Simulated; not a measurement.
Results at the PBE0-D4/def2-TZVP geometry: size of the dipole moment (ωB97M-V/def2-TZVPP) 1.43 D; ideal-gas entropy at 298 K and 1 bar (rigid rotor, harmonic PBE0-D4/def2-TZVP) 350 J/(mol·K); size of the dipole moment (B3LYP/def2-TZVPP) 1.44 D.

Each molecule was computed in one conformer, which needn't be the lowest.

(1) Which molecule gave them?
A. `[CH2][GeH2][OH]`•
B. `CO[Si](O)F`•
C. `[CH2]C(F)(F)F`•
D. `[CH2][Si](O)(O)F`•

Answers

(1) D. The others give `[CH2]C(F)(F)F`•: 2.20, 311, 2.19; `CO[Si](O)F`•: 2.56, 358, 2.56; `[CH2][GeH2][OH]`•: 1.11, 327, 1.10.

B3LYP here is the variant with VWN-RPA as its local correlation; programs differ in this.

Wall-clock times of runs on species here: PBE0-D4/def2-TZVP vibrational analysis (4 runs), 69 s to 2.1 min each. They ran on 4 threads of Arm Neoverse V1 or Arm Neoverse V2 (where recorded). Some shared hosts; development build.
